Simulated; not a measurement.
Values are calculated unless marked as measured or tabulated.
Problem. Coulomb parameter of the 4f shell of the promethium ion Pm+ in the model configuration [Xe] 4f4.5 6s1.5, as a second difference U = [E(n + 0.5) + E(n - 0.5) - 2 E(n)] / (0.5)^2 with all orbitals relaxed. "Bare": the charge of the atom changes with n. "Screened": the 6s shell takes up the change at fixed total charge, which measures U(4f,4f) + U(6s,6s) - 2 U(4f,6s). Code: a radial shooting solver on a logarithmic mesh with Libxc functionals. Model: Dirac Kohn-Sham, PBEsol, spin-unpolarised, spherical densities, finite nucleus; open shells are shared between the two j in proportion to 2j + 1; Fermi nuclear charge, rms radius 4.962 fm. Estimate both.

Solution. U(bare) = 14.591 eV, U(screened by 6s) = 6.238 eV.

Cost: 5 timed runs behind this took 0.15 to 0.17 s of wall time each (median 0.16 s), on one thread (processor not recorded).
